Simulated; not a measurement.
Input:

Input:
```yaml
crystal:
  periodic: [false, false, false]
  atoms:
    - {symbol: Sn, position_ang: [-0.00000000, -0.00000000, -0.26145457]}
    - {symbol: O, position_ang: [0.00000000, 0.00000000, 1.63409107]}
basis:
  gaussian:
    orbitals: def2-TZVPD
hamiltonian:
  xc: {name: BHLYP}
total_charge: -1
magnetization: {spin_polarized: true, initial_magnetization: 1}
output: {forces: true}
```

**Question.** Predict the final energy.

**Answer.** -289.45526 Eh (BHLYP/def2-TZVPD). The basis has 96 functions.
